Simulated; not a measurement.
Reactions of CH₉NSiSn, SMILES `C[SiH2][NH][SnH3]`.

Gas-phase electronic energies from the program, PBE0-D4/def2-TZVP geometries. CCSD(T)/CBS is the MP2 limit (def2-TZVPP, def2-QZVPP) plus CCSD(T) − MP2 in def2-TZVPP, frozen cores. This one scheme is used for every species. DFT in def2-TZVPP. B3LYP here is the variant with VWN-RPA as its local correlation; programs differ in this. def2 core potentials past Kr. For Sn outer-core shells are correlated without core-valence functions, which leaves a few kJ/mol of doubt a bond. Each species was taken in one conformer, which may not be the lowest.

```csv
reaction,PBE0-D4 (kJ/mol),CCSD/CBS(def2) (kJ/mol),PBE-D4 (kJ/mol),B3LYP-D4 (kJ/mol)
`C[SiH2][NH][SnH3]` + `CCl` → `Cl[CH2][SnH3]` + `C[SiH2]N`,29,34,26,33
`C[SiH2][NH][SnH3]` + H₂S → `[SH][SnH3]` + `C[SiH2]N`,-61,-52,-60,-55
`C[SiH2][NH][SnH3]` + `CCO[SiH2]Cl` → `C[SiH2]O[SiH2]Cl` + `CC[NH][SnH3]`,-53,-57,-52,-55
`C[SiH2][NH][SnH3]` + `C=NCC` → `C=NC[SiH2]C` + `C[NH][SnH3]`,111,123,103,113
`C[SiH2][NH][SnH3]` + `C=NO` → `[SiH3][NH][SnH3]` + `C/C=N/O`,25,27,25,25
`C[SiH2][NH][SnH3]` + `F[SiH2]C(F)[SiH3]` → `F[SiH2][CH](F)[SnH3]` + `C[SiH2]N[SiH3]`,-38,-38,-37,-39
`C[SiH2][NH][SnH3]` + HCl → `C[SiH2]Cl` + `[NH2][SnH3]`,-44,-37,-46,-39
`C[SiH2][NH][SnH3]` + `O=CO` → `O=C[O][SnH3]` + `C[SiH2]N`,-39,-40,-43,-42
`C[SiH2][NH][SnH3]` + `N=C[SiH3]` → `C[SiH2][SiH2]C=N` + `[NH2][SnH3]`,40,61,33,53
`C[SiH2][NH][SnH3]` + `FC(F)(F)O[SiH3]` → `FC(F)(F)[O][SnH3]` + `C[SiH2]N[SiH3]`,-12,-7,-15,-12
```

Q: Give the CCSD(T)/CBS values in the same order. (Best estimate.)

A: Computed: 34, -51, -56, 121, 28, -37, -36, -40, 58, -7 kJ/mol.

Largest T1 diagnostic: 0.017, for `O=C[O][SnH3]`.

Wall-clock times of runs on species here (2 to 14 atoms): PBE-D4/def2-TZVPP single point (27 runs), 0.2 to 5.5 s each; B3LYP-D4/def2-TZVPP single point (27 runs), 0.25 to 12 s each; CCSD(T)/def2-QZVPP single point (5 runs), 0.95 s to 8 min each; PBE0-D4/def2-TZVP vibrational analysis (23 runs), 1.5 s to 5.6 min each. They ran on 2 to 4 threads of various AMD EPYC, Arm Neoverse and Intel Xeon processors (where recorded). Some hosts were shared, and the program was a development build.
